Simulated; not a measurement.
The numbers below are computed, except where a source is named.
Question: Rf III, configuration [Rn] 5f14 7s1.75 6d0.25 (fractional occupations, a model configuration). Level of theory: Dirac Kohn-Sham, PBEsol, spin-unpolarised, spherical densities, finite nucleus; open shells are shared between the two j in proportion to 2j + 1; Fermi nuclear charge, rms radius 5.95 fm (estimated from 0.836 A^(1/3) + 0.57 fm) (a radial shooting solver on a logarithmic mesh with Libxc functionals). Some entries of the table are withheld. Estimate them.

orbital,occ.,eigenvalue (eV),<r^2> (bohr^2),<r> (bohr)
1s1/2,2,(1),0.0001815,0.01125
2s1/2,2,-30834.29,0.002614,0.04626
2p1/2,2,-29927.73,0.001736,0.03663
2p3/2,4,-22739.85,0.002888,0.04864
3s1/2,2,-8089.731,0.01706,0.1214
3p1/2,2,-7659.081,0.01507,0.1130
3p3/2,4,-5950.993,0.02106,0.1344
3d3/2,4,-5274.349,0.01555,0.1151
3d5/2,6,-4956.934,0.01710,0.1211
4s1/2,2,-2216.588,(2),0.2613
4p1/2,2,-2012.185,0.07574,0.2576
4p3/2,4,-1540.335,0.1008,0.2978
4d3/2,4,-1219.065,0.09715,0.2904
4d5/2,6,-1137.410,0.1046,0.3016
4f5/2,6,-714.0260,0.09260,0.2827
4f7/2,8,-690.8216,0.09596,0.2880
5s1/2,2,-538.5550,0.3096,0.5259
5p1/2,2,-451.5721,0.3266,0.5389
5p3/2,4,-324.8571,0.4351,0.6224
5d3/2,4,-197.8106,0.5147,0.6732
5d5/2,6,-179.3131,0.5580,0.7009
6s1/2,2,-94.9814,1.458,1.143
6p1/2,2,-67.7939,1.769,1.255
6p3/2,4,-47.0103,2.588,1.517
5f5/2,6,-37.1225,1.027,0.9253
5f7/2,8,-34.1255,1.095,0.9540
7s1/2,1.75,-20.1234,8.957,2.836
6d3/2,0.1,-18.8243,5.432,2.171
6d5/2,0.15,-17.4893,6.081,2.298
7p1/2,0,-14.5922,12.40,3.333
7p3/2,0,-11.9869,16.90,3.893

Answer: 
(1) 1s1/2 eigenvalue (eV): -157091.3
(2) 4s1/2 <r^2> (bohr^2): 0.07731

Timing: the calculation behind this took 0.43 s (wall time) on one thread (processor not recorded).
